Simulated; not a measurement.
A set of 12 reactions (redistribution), with CCSD(T)/CBS values in kJ/mol:

```json
{"reaction": "`[CH3][In]([SH])[SiH2]O` + `[SiH3]CCBr` → `[CH3][In]([SH])[Br]` + `O[SiH2]CC[SiH3]`", "ΔE": "-169.1"}
{"reaction": "`[SiH3][O][InH][Br]` + `CB(N)O[SiH3]` → `[CH3][InH][O][SiH3]` + `NB(Br)O[SiH3]`", "ΔE": "71.2"}
{"reaction": "`O=C=[N][Hf]([F])([F])[F]` + `C[S][AlH][F]` → `C[S][Hf]([F])([F])[F]` + `O=C=[N][AlH][F]`", "ΔE": "9.5"}
{"reaction": "`O=C=[N][Hf]([F])([F])[F]` + `[F][Al]([F])[O]CC(F)(F)F` → `FC(F)(F)C[O][Hf]([F])([F])[F]` + `O=C=[N][Al]([F])[F]`", "ΔE": "3.0"}
{"reaction": "`F[SiH2][AlH][Cl]` + `N=C(O)[SiH3]` → `O[SiH2][AlH][Cl]` + `N=C(F)[SiH3]`", "ΔE": "68.5"}
{"reaction": "`F[SiH2][AlH][Cl]` + `CO[SiH](C)C` → `C[SiH](C)[SiH2]F` + `C[O][AlH][Cl]`", "ΔE": "-41.3"}
{"reaction": "`FC[SiH]1CC1` + `O[SiH2][SiH2]F` → `F[SiH]1CC1` + `O[SiH2][SiH2]CF`", "ΔE": "-0.9"}
{"reaction": "`S[SiH2][GeH3]` + `N/C(Cl)=[CH]/[AlH2]` → `N/C(Cl)=[CH]/[GeH3]` + `[AlH2][SiH2]S`", "ΔE": "47.6"}
{"reaction": "`C[Si](F)(F)[GeH3]` + `B[Si@@H]1C[C@H]1F` → `C[SiH](F)[GeH3]` + `B[SiH]1[C@@H](F)[C@@H]1F`", "ΔE": "264.1"}
{"reaction": "`[Br][Au]` + `C[O][Ga]([F])[F]` → `C[O][Au]` + `[F][Ga]([F])[Br]`", "ΔE": "98.1"}
{"reaction": "`[OH][Ti]([F])([F])[Br]` + `[SH][GeH3]` → `[OH][Ti]([F])([F])[SH]` + `[GeH3][Br]`", "ΔE": "21.6"}
{"reaction": "`C[O][Sc]([F])[F]` + `CBS` → `[CH3][Sc]([F])[F]` + `COBS`", "ΔE": "80.6"}
```

Gas-phase electronic energies from the program, PBE0-D4/def2-TZVP geometries. CCSD(T)/CBS adds triple-zeta CCSD(T) − MP2 to the extrapolated MP2 energy (def2 sets, frozen cores). This one scheme is used for every species. Double bonds are as drawn, so ΔE can hold a change between cis and trans. Functionals use def2-TZVPP. B3LYP here is the variant with VWN-RPA as its local correlation; programs differ in this. Elements past krypton have def2 core potentials. For Au, Br, Ga, Ge, Hf, In, Sc, Ti outer-core shells are correlated without core-valence functions, which leaves a few kJ/mol of doubt a bond. Scalar relativity is left out up to krypton. Each species was taken in one conformer, which may not be the lowest. Close contacts that the SMILES don't draw, and that count in the energies: H···Hf 2.70 Å in `C[S][Hf]([F])([F])[F]`; F···Al 2.03 Å in `[F][Al]([F])[O]CC(F)(F)F`.

Question: Give the mean, mean absolute and largest difference (level minus CCSD(T)/CBS, kJ/mol) for: PBE0-D4, ωB97M-V, B2PLYP, PBE, r2SCAN, PBE0, B3LYP, HF/def2-TZVPP, MP2/def2-TZVPP, SCS-MP2/def2-TZVPP, CCSD(T)/def2-TZVPP, HF/def2-QZVPP, SCS-MP2/def2-QZVPP, HF/CBS(def2). (An estimate is asked.)

Answer: the program gave:
| level | mean | mean absolute | largest |
| --- | --- | --- | --- |
| PBE0-D4 | -1.1 | 3.5 | -14.0 |
| ωB97M-V | -0.7 | 3.2 | -8.2 |
| B2PLYP | -0.2 | 3.1 | -6.5 |
| PBE | -2.5 | 8.2 | -26.2 |
| r2SCAN | -1.1 | 5.3 | -21.5 |
| PBE0 | -0.7 | 3.9 | -14.7 |
| B3LYP | -0.6 | 5.3 | -12.7 |
| HF/def2-TZVPP | 3.6 | 9.9 | 39.1 |
| MP2/def2-TZVPP | -0.1 | 3.5 | -9.2 |
| SCS-MP2/def2-TZVPP | -0.4 | 2.0 | -5.8 |
| CCSD(T)/def2-TZVPP | -1.1 | 1.9 | -3.9 |
| HF/def2-QZVPP | 4.1 | 9.9 | 40.1 |
| SCS-MP2/def2-QZVPP | 0.4 | 2.0 | -4.1 |
| HF/CBS(def2) | 4.2 | 9.9 | 40.3 |

The largest T1 diagnostic in the set is 0.033, for `C[O][Au]` (customary mark 0.02).

CCSD(T)/CBS is a level of theory with its own doubt, and the functionals carry their triple-zeta basis error, so these figures describe this set and don't rank the functionals.

Wall-clock times of runs on species here (2 to 15 atoms): PBE0-D4/def2-TZVPP single point (46 runs), 0.75 to 13 s each on 2 to 4 threads, plus one NVIDIA H100 GPU for 4 of the runs; B97M-V/def2-TZVPP single point (36 runs), 1.8 to 22 s each on 2 to 4 threads, plus one NVIDIA H100 GPU for 3 of the runs; CCSD(T)/def2-QZVPP single point (6 runs), 5.5 to 28 s each on 2 threads, plus one NVIDIA H100 GPU for 5 of the runs; MP2/def2-QZVPP single point (40 runs), 3.9 to 56 s each on 2 to 4 threads, plus one NVIDIA H100 GPU for 7 of the runs; CCSD(T)/def2-TZVPP single point (46 runs), 1.7 s to 24 min each on 2 to 4 threads, plus one NVIDIA H100 GPU for 12 of the runs; PBE0-D4/def2-TZVP vibrational analysis (34 runs), 13 s to 6.3 min each on 2 to 4 threads, plus one NVIDIA H100 GPU for 3 of the runs. They ran on various AMD EPYC, Arm Neoverse and Intel Xeon processors (where recorded). Some hosts and some GPUs were shared, so the times are rough. The program was a development build.
